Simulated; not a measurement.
All-electron atom: K14+ in [He] 2s1 2p2 (not the ground configuration).

Calculated with a radial shooting solver on a logarithmic mesh with Libxc functionals: scalar-relativistic Kohn-Sham, LDA (Slater exchange, Perdew-Wang correlation), spin-polarised, spherical densities, finite nucleus; open shells are filled with parallel spins first; Fermi nuclear charge, rms radius 3.4349 fm.

Energy parts (Ry):
part                       energy
total                  -906.70886
kinetic                 913.63615
electron-nucleus      -1906.81501
Hartree                 119.65914
exchange-correlation    -33.18915

Orbitals (lengths in bohr, moments of r in powers of bohr; r(max) is where P^2 peaks):
orbital	occ.	eigenvalue (Ry)	<1/r>	r(max)	<r^2>
1s up	1	-306.9218	18.74	0.05304	0.008773
1s down	1	-305.9183	18.77	0.05301	0.008723
2s up	1	-64.02744	4.284	0.2974	0.1411
2s down	0	-61.28453	4.229	0.2987	0.1449
2p up	2	-60.52256	4.196	0.2375	0.1095
2p down	0	-57.72963	4.177	0.2369	0.1121

The highest occupied level is 2p up at -823.45 eV. The configuration is held as typed, so some empty levels lie below it. The spin density at the nucleus is 245.1 e/bohr^3 (1s -6.6, 2s 251.6). The electron density at the nucleus is 5026 e/bohr^3 (large components only). Summed over all electrons, <r^2> = 0.3775 bohr^2, which gives a Langevin (diamagnetic) susceptibility term of -0.299 x 10^-6 cm^3/mol.

The run behind this took 0.07 s of wall time on one thread (processor not recorded).
